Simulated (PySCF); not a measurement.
The group X on silaethenyl-X is varied. Gas-phase values, no solvent. One relaxed conformer stands for each flexible species; it need not be the lowest. Strings in code marks are SMILES.

These are PBE0-D3(BJ)/def2-TZVP run with PySCF values and carry that method's errors. Delta-SCF ions had no search for a lower state. Excitations are Tamm–Dancoff values on a coarser integration grid. The basis has no diffuse functions, so Rydberg states are missing or too high.

```json
[
 {"species": "X = isopropyl (`C=[SiH]C(C)C` (C–Si–C–C torsion 125°))", "vertical ionisation energy (Delta-SCF) (eV)": "8.11", "HOMO–LUMO gap (eV)": "5.53", "S1 excitation (TDA) (eV)": "5.61", "S1 oscillator strength": "0.339"},
 {"species": "X = cyano (`C=[SiH]C#N`)", "vertical ionisation energy (Delta-SCF) (eV)": "9.27", "HOMO–LUMO gap (eV)": "4.99", "S1 excitation (TDA) (eV)": "5.15", "S1 oscillator strength": "0.002"},
 {"species": "X = acetyl (`C=[SiH]C(C)=O` (C–Si–C–O torsion 0°))", "vertical ionisation energy (Delta-SCF) (eV)": "8.62", "HOMO–LUMO gap (eV)": "4.54", "S1 excitation (TDA) (eV)": "3.22", "S1 oscillator strength": "0.000"},
 {"species": "X = vinyl (`C=C[SiH]=C` (C–C–Si–C torsion 15°))", "vertical ionisation energy (Delta-SCF) (eV)": "8.06", "HOMO–LUMO gap (eV)": "4.58", "S1 excitation (TDA) (eV)": "4.39", "S1 oscillator strength": "0.230"},
 {"species": "X = difluoromethyl (`C=[SiH]C(F)F` (C–Si–C–F torsion 11°))", "vertical ionisation energy (Delta-SCF) (eV)": "8.91", "HOMO–LUMO gap (eV)": "5.42", "S1 excitation (TDA) (eV)": "5.61", "S1 oscillator strength": "0.344"},
 {"species": "X = cyclopropyl", "vertical ionisation energy (Delta-SCF) (eV)": "8.02", "HOMO–LUMO gap (eV)": "5.44", "S1 excitation (TDA) (eV)": "5.47", "S1 oscillator strength": "0.314"},
 {"species": "X = cyanomethyl", "vertical ionisation energy (Delta-SCF) (eV)": "8.89", "HOMO–LUMO gap (eV)": "5.54", "S1 excitation (TDA) (eV)": "5.65", "S1 oscillator strength": "0.358"},
 {"species": "X = thioformyl", "vertical ionisation energy (Delta-SCF) (eV)": "8.54", "HOMO–LUMO gap (eV)": "3.31", "S1 excitation (TDA) (eV)": "1.67", "S1 oscillator strength": "0.000"}
]
```
